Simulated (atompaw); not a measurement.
**PBE PAW (atompaw) dataset for No (Z = 102), scalar-relativistic all-electron reference.**

nobelium (No), PAW, made with atompaw 4.2.0.5 (PBE, scalar-relativistic). Core [Xe] 4f14 5d10 5f14, reference 6s2 6p6 6d0 7s1 7p0 (charge +1). Waves: 6s (bound): rc 1.50 bohr; 7s (bound): rc 1.90 bohr; 6p (bound): rc 1.95 bohr; 7p (bound, empty): rc 3.00 bohr; 6d (bound, empty): rc 3.00 bohr; 6d channel at 2 Ry: rc 3.00 bohr. Local part: vpsmatchnc scheme with l = 3 at 0 Ry, radius 2.20 bohr. Core correction: smooth core density matched at 2.60 bohr. Augmentation charge: gaussian compensation charge, radius 2.95 bohr; PAW radius 3.00 bohr; waves and projectors: custom rrkj gramschmidtortho.

All-electron outer shells of the reference configuration (PBE, scalar-relativistic, ld1.x):

```tsv
shell	level (eV)	outermost node (bohr)	outermost maximum (bohr)
6s	-71.07	0.64	1.09
6p	-32.65	0.73	1.35
5f	-12.80	0.36	0.79
7s	-9.79	1.44	2.93
6d	-5.98	0.88	2.20
7p	-5.16	1.91	4.26
```

Problem. Does the generator finish with these settings?

Solution. No. atompaw 4.2.0.5 stopped with "atompaw: The overlap operator has at least one negative eigenvalue!": the overlap operator built from these waves and projectors is not positive definite.

The atompaw run behind this lasted 12 s of wall time on one thread (processor not recorded).
